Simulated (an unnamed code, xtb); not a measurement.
One start relaxed at several levels (xtb for GFN2-xTB, else the unnamed code in def2-TZVP; the unnamed code runs restricted): Al2H4O5 (intended: SMILES [OH][Al]([OH])[O][Al]([OH])[OH]), H9 moved onto O6.

```xyz
11

O      0.0269    -2.8330     2.0742
Al     0.6958    -1.7938     0.7039
O      2.3150    -2.3397     0.0014
O      0.4590     0.0278     0.8820
Al    -0.2696     0.7321    -0.6621
O      0.6693     2.0560    -1.4974
O     -2.1092     0.9104    -0.6389
H     -0.9600    -2.7427     2.0896
H      0.5407     2.6513    -0.6792
H      0.9334     1.8358    -2.4217
H     -2.3012     1.4958     0.1482
```
Charge 0, spin multiplicity 1.

Bonds called the same, lost or formed are compared with the intended structure, not with the start. Bonds are judged by distance (1.2 times the sum of covalent radii, 1.32 for bridging hydrogen, 1.5 where pieces are held stiffly; atoms across a flat four-ring of two O, N, S or halogen bridges, and doubly bridged s-block atoms, are not joined).

```tsv
level	first stationary point	lowering from it (kcal/mol)	final structure	point group	Al–O bonds (Å)	O–H bonds (Å)	lowest mode (cm⁻¹)	rough cost (core-s, shared machine)
GFN2-xTB	very flat minimum (lowest mode 3 cm⁻¹; its symmetry is not resolved)	0.0	same bonds	C1	1.650 to 1.683	0.947 to 0.948	3	-
PBE	minimum	0.0	lost O–H; formed O–Al, O–H (bonds: 7 Al–O, 4 H–O)	C1	1.704 to 1.979	0.965 to 0.980	72	800
PBE0	minimum	0.0	lost O–H; formed O–Al, O–H (bonds: 7 Al–O, 4 H–O)	C1	___	___	79	1000
```

Problem. Estimate the withheld PBE0 entries.

Solution. 
- PBE0, Al–O bonds (Å): 1.685 to 1.949
- PBE0, O–H bonds (Å): 0.954 to 0.967

PBE: Another start of this set ends 14.2 kcal/mol lower at this level (the intended structure, SMILES [OH][Al]([OH])[O][Al]([OH])[OH]; Cs).
PBE0: Another start of this set ends 15.0 kcal/mol lower at this level (the intended structure, SMILES [OH][Al]([OH])[O][Al]([OH])[OH]; Cs).
